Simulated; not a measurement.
BrH4NSeSi (`N[SiH]([SeH])Br`). The species carries charge 0 and has multiplicity 1.

```xyz
8

N     0.328    1.218   -0.728
Si   -0.393   -0.026    0.173
Se    1.256   -0.827    1.504
Br   -1.249   -1.731   -1.000
H    -0.243    1.927   -1.162
H     1.181    1.055   -1.239
H    -1.547    0.554    0.891
H     0.667   -2.170    1.562
```

(1) What are the harmonic wavenumbers in cm⁻¹ at PBE0-D4/def2-TZVP (finite differences of forces, unscaled)? (Estimate.)

(2) Is this a minimum?

(3) Give the ideal-gas thermochemistry at 298.15 K and 1 bar (rigid rotor, harmonic oscillator; point group C1, symmetry number 1).

(4) Rotational constants (cm⁻¹)?

Results:

(1) Computed: 111, 174, 182, 227, 307, 371, 411, 466, 668, 705, 804, 896, 913, 1575, 2257, 2457, 3598, 3697.

(2) Yes, all 18 modes are real.

(3) Zero-point energy 118.5 kJ/mol; H(298) − E = 139.3 kJ/mol; entropy 361.1 J/(mol·K), of which translation 175.2, rotation 122.6, vibration 63.3; G(298) − E = 31.7 kJ/mol.

(4) 0.1128, 0.03083, 0.02522.

Wall-clock times of runs on this molecule (8 atoms): PBE0-D4/def2-TZVP relaxation, 48 s; PBE0-D4/def2-TZVP vibrational analysis, 2.6 min. They ran on 4 threads of Arm Neoverse V1. The hosts were shared with other jobs. The program was a development build.
